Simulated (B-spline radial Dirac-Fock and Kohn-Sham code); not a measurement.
## Elastic scattering of 19.1 keV electrons by atomic uranium

The computed values come from a radial finite-basis atomic code: relativistic (Dirac) partial waves in the static field of the Dirac-Fock atom with Furness-McCarthy exchange, without polarisation or absorption potentials.

```
θ (°)  dσ/dΩ (a₀²/sr)  Sherman function
    5            16.3             0.000
   10            2.06             0.002
   15           0.607             0.003
   20           0.255             0.000
   25           0.135            -0.009
   30          0.0809            -0.020
   35          0.0518            -0.027
   40          0.0350            -0.024
   45          0.0246            -0.006
   50          0.0179             0.026
   55          0.0133             0.069
   60          0.0102             0.117
   65         0.00793             0.161
   70         0.00631             0.190
   75         0.00514             0.195
   80         0.00429             0.170
   85         0.00369             0.111
   90         0.00328             0.023
   95         0.00302            -0.083
  100         0.00288            -0.188
  105         0.00284            -0.280
  110         0.00288            -0.347
  115         0.00298            -0.386
  120         0.00312            -0.401
  125         0.00330            -0.396
  130         0.00349            -0.376
  135         0.00369            -0.347
  140         0.00390            -0.312
  145         0.00409            -0.274
  150         0.00427            -0.234
  155         0.00443            -0.194
  160         0.00457            -0.154
  165         0.00468            -0.115
  170         0.00476            -0.076
  175         0.00481            -0.038
```

The total elastic cross section is 3.12 a₀², the first transport cross section 0.0786 a₀² and the second, weighted with (3/2) sin²θ, 0.134 a₀². The mean deflection is ⟨1 − cos θ⟩ = 0.0252, and 0.69 % of the collisions scatter beyond 90°.

On this grid of angles the cross section has a minimum near 105°.

Phase shifts modulo π (rad) for κ = −1 to −5: 0.573, -1.163, 0.868, 0.086, -0.477.
